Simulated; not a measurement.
Nudged elastic band run: ClFH3O3Ti

Input file:

```yaml
crystal:
  periodic: [false, false, false]
  atoms:
    - { symbol: Ti, position_ang: [0.0581, -0.500035, 0.107464] }
    - { symbol: F, position_ang: [0.556035, -0.839483, 1.759432] }
    - { symbol: Cl, position_ang: [1.832658, 0.145439, -1.079325] }
    - { symbol: O, position_ang: [-1.079919, 0.797315, 0.261674] }
    - { symbol: H, position_ang: [-1.347677, 1.325511, 1.007896] }
    - { symbol: O, position_ang: [-0.68795, -1.906678, -0.589854] }
    - { symbol: H, position_ang: [-1.431082, -2.321349, -1.000414] }
    - { symbol: O, position_ang: [-0.912096, 1.269893, 3.182727] }
    - { symbol: H, position_ang: [-0.29727, 0.531888, 3.1908] }
magnetization:
  spin_polarized: true
  initial_magnetization: 1
basis:
  gaussian: { orbitals: def2-SVP }
hamiltonian:
  xc: hf
neb:
  order_check: false
  images: 9
  f_tol: 0.05
  max_iterations: 55
  final_atoms:
    - { symbol: Ti, position_ang: [-0.56813661, -0.18497596, 0.09990754] }
    - { symbol: F, position_ang: [-0.63032736, -0.34164854, 2.33132227] }
    - { symbol: Cl, position_ang: [1.73326174, 0.3768161, 0.48941024] }
    - { symbol: O, position_ang: [-1.59338508, 1.24357543, -0.24626934] }
    - { symbol: H, position_ang: [-2.10176345, 2.01861582, -0.40306718] }
    - { symbol: O, position_ang: [-0.80031542, -1.87329251, -0.455053] }
    - { symbol: H, position_ang: [-0.8856878, -2.76905006, -0.72721521] }
    - { symbol: O, position_ang: [0.42463311, -0.08720092, 3.20239635] }
    - { symbol: H, position_ang: [1.11251988, 0.11966163, 2.54896833] }
  initial_path:
    images:
      - { positions_ang: [[0.0581, -0.500035, 0.107464], [0.556035, -0.839483, 1.759432], [1.832658, 0.145439, -1.079325], [-1.079919, 0.797315, 0.261674], [-1.347677, 1.325511, 1.007896], [-0.68795, -1.906678, -0.589854], [-1.431082, -2.321349, -1.000414], [-0.912096, 1.269893, 3.182727], [-0.29727, 0.531888, 3.1908]] }
      - { positions_ang: [[0.0352308, -0.4045965, 0.08012627], [0.45716187, -0.65062481, 1.81624627], [1.89108941, 0.13186149, -1.05375093], [-1.08451908, 0.92544407, 0.06908154], [-1.48879214, 1.28656548, 0.63603939], [-0.72702089, -1.86185538, -0.57620365], [-1.39681072, -2.28292489, -0.7398452], [-0.69999576, 1.05565533, 3.25981245], [-0.29554449, 0.30297621, 3.34889385]] }
      - { positions_ang: [[0.01236159, -0.309158, 0.05278855], [0.35828874, -0.46176663, 1.87306054], [1.94952083, 0.11828398, -1.02817686], [-1.08911917, 1.05357314, -0.12351093], [-1.62990727, 1.24761996, 0.26418279], [-0.76609178, -1.81703275, -0.56255329], [-1.36253944, -2.24450079, -0.4792764], [-0.48789552, 0.84141766, 3.3368979], [-0.29381898, 0.07406443, 3.50698771]] }
      - { positions_ang: [[-0.01050761, -0.21371949, 0.02545082], [0.25941562, -0.27290844, 1.92987482], [2.00795224, 0.10470646, -1.00260279], [-1.09371925, 1.18170221, -0.31610339], [-1.77102241, 1.20867444, -0.10767382], [-0.80516266, -1.77221013, -0.54890294], [-1.32826816, -2.20607668, -0.21870761], [-0.27579528, 0.62717998, 3.41398334], [-0.29209347, -0.15484736, 3.66508156]] }
      - { positions_ang: [[-0.03337682, -0.11828099, -0.00188691], [0.16054249, -0.08405025, 1.98668909], [2.06638366, 0.09112895, -0.97702872], [-1.09831934, 1.30983128, -0.50869585], [-1.91213755, 1.16972891, -0.47953043], [-0.84423355, -1.7273875, -0.53525258], [-1.29399688, -2.16765257, 0.04186119], [-0.06369504, 0.41294231, 3.49106879], [-0.29036796, -0.38375914, 3.82317541]] }
      - { positions_ang: [[-0.05624602, -0.02284249, -0.02922463], [0.06166936, 0.10480793, 2.04350336], [2.12481507, 0.07755144, -0.95145465], [-1.10291942, 1.43796035, -0.70128831], [-2.05325269, 1.13078339, -0.85138703], [-0.88330444, -1.68256488, -0.52160223], [-1.2597256, -2.12922846, 0.30242999], [0.1484052, 0.19870464, 3.56815424], [-0.28864245, -0.61267093, 3.98126927]] }
      - { positions_ang: [[-0.15862414, -0.05526918, -0.0033982], [-0.07672998, 0.01551664, 2.10106714], [2.0465044, 0.13740437, -0.66328167], [-1.20101256, 1.39908337, -0.61028452], [-2.06295484, 1.30834988, -0.76172306], [-0.86670664, -1.72071041, -0.50829238], [-1.18491804, -2.25719278, 0.09650095], [0.20365078, 0.14152353, 3.49500266], [-0.00840999, -0.46620441, 3.69480908]] }
      - { positions_ang: [[-0.26100226, -0.08769588, 0.02242824], [-0.21512933, -0.07377465, 2.15863093], [1.96819374, 0.1972573, -0.37510869], [-1.29910569, 1.36020638, -0.51928072], [-2.07265699, 1.48591636, -0.67205909], [-0.85010883, -1.75885593, -0.49498254], [-1.11011048, -2.3851571, -0.10942809], [0.25889636, 0.08434242, 3.42185108], [0.27182248, -0.3197379, 3.40834889]] }
      - { positions_ang: [[-0.36338037, -0.12012257, 0.04825467], [-0.35352867, -0.16306595, 2.21619471], [1.88988307, 0.25711023, -0.08693572], [-1.39719882, 1.3213294, -0.42827693], [-2.08235915, 1.66348285, -0.58239512], [-0.83351103, -1.79700146, -0.48167269], [-1.03530292, -2.51312142, -0.31535713], [0.31414194, 0.02716131, 3.34869951], [0.55205495, -0.17327139, 3.12188871]] }
      - { positions_ang: [[-0.46575849, -0.15254926, 0.0740811], [-0.49192802, -0.25235724, 2.27375849], [1.8115724, 0.31696316, 0.20123726], [-1.49529195, 1.28245241, -0.33727313], [-2.0920613, 1.84104933, -0.49273115], [-0.81691322, -1.83514698, -0.46836285], [-0.96049536, -2.64108574, -0.52128617], [0.36938753, -0.0300198, 3.27554793], [0.83228741, -0.02680488, 2.83542852]] }
      - { positions_ang: [[-0.56813661, -0.18497596, 0.09990754], [-0.63032736, -0.34164854, 2.33132227], [1.73326174, 0.3768161, 0.48941024], [-1.59338508, 1.24357543, -0.24626934], [-2.10176345, 2.01861582, -0.40306718], [-0.80031542, -1.87329251, -0.455053], [-0.8856878, -2.76905006, -0.72721521], [0.42463311, -0.08720092, 3.20239635], [1.11251988, 0.11966163, 2.54896833]] }
```

Run as:

```bash
$ dft run input.yaml --threads 4 --pin off --max-ram 5120MiB --backend cpu --events-out ev --progress --plain --runs-dir out
```

Output, in part (warnings, iteration lines):

```
NEB end point (image 0): max|allowed force component| = 2.895e-2 eV/Å (the criterion of neb.relax_end_points is 1.000e-2)
NEB end point (image 10): max|allowed force component| = 2.054e-2 eV/Å (the criterion of neb.relax_end_points is 1.000e-2)
NEB iter   1: max|band force component| = 3.513e2 eV/Å  barrier→ = 60.3683 eV  barrier← = 57.7281 eV  Δτ_max = 0.2000 Å  (6078 SCF iters)
NEB iter   2: max|band force component| = 1.152e2 eV/Å  barrier→ = 29.1682 eV  barrier← = 26.5280 eV  Δτ_max = 0.2000 Å  (1017 SCF iters)
NEB iter   3: max|band force component| = 6.553e1 eV/Å  barrier→ = 15.9486 eV  barrier← = 13.3084 eV  Δτ_max = 0.1993 Å  (940 SCF iters)
NEB iter   4: max|band force component| = 2.841e1 eV/Å  barrier→ = 8.6472 eV  barrier← = 6.0070 eV  Δτ_max = 0.2000 Å  (984 SCF iters)
NEB iter   5: max|band force component| = 1.910e1 eV/Å  barrier→ = 6.2643 eV  barrier← = 3.6241 eV  Δτ_max = 0.1996 Å  (1093 SCF iters)
NEB iter   6: max|band force component| = 5.458e0 eV/Å  barrier→ = 4.3857 eV  barrier← = 1.7455 eV  Δτ_max = 0.2000 Å  (1015 SCF iters)
NEB iter   7: max|band force component| = 4.562e0 eV/Å  barrier→ = 4.0973 eV  barrier← = 1.4571 eV  Δτ_max = 0.2000 Å  (1009 SCF iters)
NEB iter   8: max|band force component| = 1.064e1 eV/Å  barrier→ = 4.6356 eV  barrier← = 1.9954 eV  Δτ_max = 0.0999 Å  (1123 SCF iters)
NEB iter   9: max|band force component| = 5.777e0 eV/Å  barrier→ = 3.8034 eV  barrier← = 1.1632 eV  Δτ_max = 0.2000 Å  (1034 SCF iters)
NEB iter  10: max|band force component| = 3.232e0 eV/Å  barrier→ = 3.4729 eV  barrier← = 0.8327 eV  Δτ_max = 0.2000 Å  (1218 SCF iters)
NEB iter  11: max|band force component| = 1.952e0 eV/Å  barrier→ = 3.2975 eV  barrier← = 0.6573 eV  Δτ_max = 0.2000 Å  (1343 SCF iters)
NEB iter  12: max|band force component| = 1.923e0 eV/Å  barrier→ = 3.3659 eV  barrier← = 0.7257 eV  Δτ_max = 0.1943 Å  (1287 SCF iters)
NEB iter  13: max|band force component| = 6.119e0 eV/Å  barrier→ = 3.8734 eV  barrier← = 1.2332 eV  Δτ_max = 0.1006 Å  (1372 SCF iters)
NEB iter  14: max|band force component| = 2.407e0 eV/Å  barrier→ = 3.4536 eV  barrier← = 0.8134 eV  Δτ_max = 0.2000 Å  (1310 SCF iters)
NEB iter  15: max|band force component| = 1.226e0 eV/Å  barrier→ = 3.2593 eV  barrier← = 0.6191 eV  Δτ_max = 0.2000 Å  (1194 SCF iters)
NEB iter  16: max|band force component| = 9.689e-1 eV/Å  barrier→ = 3.2748 eV  barrier← = 0.6346 eV  Δτ_max = 0.2000 Å  (1145 SCF iters)
NEB iter  17: max|band force component| = 1.480e0 eV/Å  barrier→ = 3.2645 eV  barrier← = 0.6243 eV  Δτ_max = 0.2000 Å  (1188 SCF iters)
NEB iter  18: max|band force component| = 1.125e0 eV/Å  barrier→ = 3.2510 eV  barrier← = 0.6108 eV  Δτ_max = 0.2000 Å  (1271 SCF iters)
NEB iter  19: max|band force component| = 9.089e-1 eV/Å  barrier→ = 3.2788 eV  barrier← = 0.6386 eV  Δτ_max = 0.1962 Å  (1193 SCF iters)
NEB iter  20: max|band force component| = 1.152e0 eV/Å  barrier→ = 3.3854 eV  barrier← = 0.7452 eV  Δτ_max = 0.2000 Å  (1242 SCF iters)
NEB iter  21: max|band force component| = 1.477e0 eV/Å  barrier→ = 3.4348 eV  barrier← = 0.7946 eV  Δτ_max = 0.2000 Å  (1337 SCF iters)
NEB iter  22: max|band force component| = 1.383e0 eV/Å  barrier→ = 3.4084 eV  barrier← = 0.7682 eV  Δτ_max = 0.2000 Å  (1230 SCF iters)
NEB iter  23: max|band force component| = 1.639e0 eV/Å  barrier→ = 3.5087 eV  barrier← = 0.8685 eV  Δτ_max = 0.2000 Å  (1147 SCF iters)
NEB iter  24: max|band force component| = 2.046e0 eV/Å  barrier→ = 3.6923 eV  barrier← = 1.0521 eV  Δτ_max = 0.1997 Å  (1137 SCF iters)
NEB iter  25: max|band force component| = 2.564e0 eV/Å  barrier→ = 3.9184 eV  barrier← = 1.2782 eV  Δτ_max = 0.1011 Å  (1208 SCF iters)
NEB iter  26: max|band force component| = 3.696e0 eV/Å  barrier→ = 3.7611 eV  barrier← = 1.1209 eV  Δτ_max = 0.0507 Å  (1187 SCF iters)
NEB iter  27: max|band force component| = 3.347e0 eV/Å  barrier→ = 3.4492 eV  barrier← = 0.8090 eV  Δτ_max = 0.1002 Å  (1212 SCF iters)
NEB iter  28: max|band force component| = 3.270e0 eV/Å  barrier→ = 3.0805 eV  barrier← = 0.4403 eV  Δτ_max = 0.2000 Å  (1289 SCF iters)
NEB iter  29: max|band force component| = 2.584e0 eV/Å  barrier→ = 3.0777 eV  barrier← = 0.4375 eV  Δτ_max = 0.2000 Å  (1180 SCF iters)
NEB iter  30: max|band force component| = 1.838e0 eV/Å  barrier→ = 3.1844 eV  barrier← = 0.5442 eV  Δτ_max = 0.2000 Å  (1264 SCF iters)
NEB iter  31: max|band force component| = 1.479e0 eV/Å  barrier→ = 3.3124 eV  barrier← = 0.6722 eV  Δτ_max = 0.1993 Å  (1353 SCF iters)
NEB iter  32: max|band force component| = 1.664e0 eV/Å  barrier→ = 3.4909 eV  barrier← = 0.8507 eV  Δτ_max = 0.1011 Å  (1467 SCF iters)
NEB iter  33: max|band force component| = 2.353e0 eV/Å  barrier→ = 3.6240 eV  barrier← = 0.9838 eV  Δτ_max = 0.0511 Å  (1218 SCF iters)
NEB iter  34: max|band force component| = 2.588e0 eV/Å  barrier→ = 3.5686 eV  barrier← = 0.9284 eV  Δτ_max = 0.1011 Å  (1332 SCF iters)
NEB iter  35: max|band force component| = 2.857e0 eV/Å  barrier→ = 3.4423 eV  barrier← = 0.8020 eV  Δτ_max = 0.2000 Å  (1307 SCF iters)
NEB iter  36: max|band force component| = 3.351e0 eV/Å  barrier→ = 3.1843 eV  barrier← = 0.5441 eV  Δτ_max = 0.2000 Å  (1208 SCF iters)
NEB iter  37: max|band force component| = 2.155e0 eV/Å  barrier→ = 3.0504 eV  barrier← = 0.4102 eV  Δτ_max = 0.0991 Å  (1224 SCF iters)
NEB iter  38: max|band force component| = 2.242e0 eV/Å  barrier→ = 3.0536 eV  barrier← = 0.4134 eV  Δτ_max = 0.2000 Å  (1131 SCF iters)
NEB iter  39: max|band force component| = 1.330e0 eV/Å  barrier→ = 3.1042 eV  barrier← = 0.4640 eV  Δτ_max = 0.2000 Å  (1303 SCF iters)
NEB iter  40: max|band force component| = 1.232e0 eV/Å  barrier→ = 3.1450 eV  barrier← = 0.5048 eV  Δτ_max = 0.2000 Å  (1161 SCF iters)
NEB iter  41: max|band force component| = 1.733e0 eV/Å  barrier→ = 3.1361 eV  barrier← = 0.4959 eV  Δτ_max = 0.2000 Å  (1311 SCF iters)
NEB iter  42: max|band force component| = 2.249e0 eV/Å  barrier→ = 3.2421 eV  barrier← = 0.6019 eV  Δτ_max = 0.2000 Å  (1395 SCF iters)
NEB iter  43: max|band force component| = 2.294e0 eV/Å  barrier→ = 3.3655 eV  barrier← = 0.7253 eV  Δτ_max = 0.2000 Å  (1359 SCF iters)
NEB iter  44: max|band force component| = 1.516e0 eV/Å  barrier→ = 3.2993 eV  barrier← = 0.6591 eV  Δτ_max = 0.2000 Å  (1144 SCF iters)
NEB iter  45: max|band force component| = 6.765e-1 eV/Å  barrier→ = 3.1638 eV  barrier← = 0.5236 eV  Δτ_max = 0.2000 Å  (1257 SCF iters)
NEB iter  46: max|band force component| = 9.143e-1 eV/Å  barrier→ = 3.1642 eV  barrier← = 0.5240 eV  Δτ_max = 0.1007 Å  (1134 SCF iters)
NEB iter  47: max|band force component| = 4.417e-1 eV/Å  barrier→ = 3.1374 eV  barrier← = 0.4972 eV  CI = image 8  Δτ_max = 0.1005 Å  (1338 SCF iters)
NEB iter  48: max|band force component| = 3.219e-1 eV/Å  barrier→ = 3.1098 eV  barrier← = 0.4696 eV  CI = image 8  Δτ_max = 0.1020 Å  (1222 SCF iters)
NEB iter  49: max|band force component| = 5.725e-1 eV/Å  barrier→ = 3.0853 eV  barrier← = 0.4451 eV  CI = image 8  Δτ_max = 0.0506 Å  (1208 SCF iters)
NEB iter  50: max|band force component| = 4.560e-1 eV/Å  barrier→ = 3.0922 eV  barrier← = 0.4520 eV  CI = image 8  Δτ_max = 0.1014 Å  (1219 SCF iters)
NEB iter  51: max|band force component| = 3.213e-1 eV/Å  barrier→ = 3.1019 eV  barrier← = 0.4617 eV  CI = image 8  Δτ_max = 0.2000 Å  (1121 SCF iters)
NEB iter  52: max|band force component| = 4.126e-1 eV/Å  barrier→ = 3.1365 eV  barrier← = 0.4963 eV  CI = image 8  Δτ_max = 0.1011 Å  (1039 SCF iters)
NEB iter  53: max|band force component| = 3.424e-1 eV/Å  barrier→ = 3.1256 eV  barrier← = 0.4854 eV  CI = image 8  Δτ_max = 0.1013 Å  (1231 SCF iters)
NEB iter  54: max|band force component| = 3.903e-1 eV/Å  barrier→ = 3.1003 eV  barrier← = 0.4601 eV  CI = image 8  Δτ_max = 0.1018 Å  (1041 SCF iters)
NEB iter  55: max|band force component| = 4.833e-1 eV/Å  barrier→ = 3.0654 eV  barrier← = 0.4252 eV  CI = image 8  Δτ_max = 0.0507 Å  (1100 SCF iters)
Error: NEB band did not converge after 55 iterations: max|band force component| = 4.83e-1 eV/Å (threshold 5.0e-2); raise `neb.max_iterations` in a new run, which can start from the last band evaluated (`neb.initial_path`, with `crystal.atoms` and `neb.final_atoms` set to its first and last images), …
```

The run ended unconverged. The band didn't meet its force threshold, so its energies are provisional: the largest band force was still 0.48 eV/Å, and over the last iterations the top moved between 3.07 and 3.13 eV. Neighbouring images lie up to 1.7 Å apart, so the band is torn or far too coarse.

Final band (atoms are numbered from 1 in the order of the input):

| image | path coordinate (Å) | energy (eV) | F2–O8 (Å) |
| --- | --- | --- | --- |
| 0 | 0.00 | 0.00 | 2.94 |
| 1 | 1.68 | 0.09 | 2.90 |
| 2 | 3.36 | 0.11 | 2.93 |
| 3 | 5.05 | 0.08 | 2.85 |
| 4 | 6.75 | 0.07 | 2.69 |
| 5 | 8.45 | 2.35 | 3.04 |
| 6 | 10.18 | 2.11 | 2.91 |
| 7 | 11.91 | 2.20 | 2.62 |
| 8 | 13.64 | 3.07 | 1.37 |
| 9 | 15.37 | 2.86 | 1.35 |
| 10 | 17.11 | 2.64 | 1.39 |

The run took 31 min on 4 threads of Arm Neoverse V2 (shared host), peak memory 0.68 GiB.
